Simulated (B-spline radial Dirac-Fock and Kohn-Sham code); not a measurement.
## Binding energies of No⁺

System: No⁺, [Rn] 5f14 7s1; nuclear rms radius 5.8989 fm (A = 259).

Level of theory: ΔSCF Dirac-Fock with Breit, self-energy and vacuum polarisation, finite nucleus, configuration average; a B-spline atomic structure program. Electron correlation is not included. Energies are counted from the vacuum level. Subshells whose hole state is unreliable or did not converge are left out.

All terms are in eV, carry their sign (relaxation lowers the binding energy) and add up to the binding energy; ⟨r⟩ is the mean radius of the orbital in the initial state.

| subshell | −ε (Koopmans) | relaxation | Gaunt | retardation | QED | binding energy | ⟨r⟩ (bohr) |
| --- | --- | --- | --- | --- | --- | --- | --- |
| 1s | 150395.6 | -118.68 | -768.29 | 74.90 | -372.10 | 149211.4 | 0.012 |
| 2s | 29471.9 | -72.24 | -99.32 | 8.09 | -66.12 | 29242.3 | 0.048 |
| 2p1/2 | 28507.0 | -78.96 | -165.59 | 14.11 | -8.99 | 28267.6 | 0.038 |
| 2p3/2 | 22014.9 | -70.40 | -98.19 | 24.89 | -9.44 | 21861.8 | 0.050 |
| 3s | 7773.0 | -43.16 | -20.75 | 1.80 | -15.44 | 7695.4 | 0.125 |
| 3p1/2 | 7329.4 | -45.08 | -33.98 | 2.28 | -2.59 | 7250.0 | 0.117 |
| 3p3/2 | 5780.6 | -40.32 | -19.59 | 5.24 | -2.68 | 5723.2 | 0.138 |
| 3d3/2 | 5098.9 | -44.49 | -15.02 | 1.55 | 0.95 | 5041.9 | 0.118 |
| 3d5/2 | 4808.0 | -43.02 | -10.66 | 1.69 | 0.27 | 4756.3 | 0.124 |
| 4s | 2146.1 | -22.68 | -5.13 | 0.46 | -4.27 | 2114.5 | 0.270 |
| 4p1/2 | 1937.9 | -22.99 | -8.45 | 0.53 | -0.62 | 1906.4 | 0.267 |
| 4p3/2 | 1509.1 | -20.43 | -4.38 | 1.32 | -0.68 | 1484.9 | 0.305 |
| 4d3/2 | 1183.2 | -20.97 | -2.73 | 0.24 | 0.28 | 1160.1 | 0.298 |
| 4d5/2 | 1107.6 | -20.26 | -1.65 | 0.28 | 0.11 | 1086.1 | 0.309 |
| 4f5/2 | 678.5 | -21.52 | -0.22 | -0.10 | 0.29 | 656.9 | 0.291 |
| 4f7/2 | 657.4 | -21.13 | 0.28 | -0.09 | 0.21 | 636.7 | 0.297 |
| 5s | 518.4 | -10.88 | -1.26 | 0.11 | -1.15 | 505.2 | 0.550 |
| 5p1/2 | 429.6 | -10.50 | -2.02 | 0.11 | -0.14 | 417.1 | 0.566 |
| 5p3/2 | 317.9 | -8.79 | -0.93 | 0.32 | -0.15 | 308.4 | 0.646 |
| 5d3/2 | 186.6 | -7.81 | -0.41 | 0.03 | 0.08 | 178.5 | 0.706 |
| 5d5/2 | 169.6 | -7.27 | -0.17 | 0.04 | 0.04 | 162.2 | 0.734 |
| 5f5/2 | 22.13 | -4.61 | 0.11 | -0.03 | 0.05 | 17.66 | 1.014 |
| 5f7/2 | 19.49 | -4.27 | 0.17 | -0.03 | 0.04 | 15.40 | 1.056 |
| 6p1/2 | 53.72 | -2.24 | -0.31 | 0.01 | -0.02 | 51.15 | 1.354 |
| 6p3/2 | 35.22 | -1.39 | -0.10 | 0.04 | -0.01 | 33.75 | 1.646 |
| 7s | 11.92 | -0.05 | -0.01 | 0.00 | -0.02 | 11.83 | 3.607 |

For the deepest level, K (1s), the Breit terms make up -0.465 % of the binding energy, QED -0.249 % and orbital relaxation -0.080 %.

Spin-orbit splittings: 2p 6405.8 eV, 3p 1526.8 eV, 3d 285.6 eV, 4p 421.5 eV, 4d 73.98 eV, 4f 20.22 eV, 5p 108.7 eV, 5d 16.25 eV.

Going to the tabulated ground configuration of the next ion removes an electron from Q1 (7s), computed at 11.83 eV. NIST lists 12.93 ± 0.04 eV as the ionisation energy of this species (theoretical), +1.10 eV from the computed value.
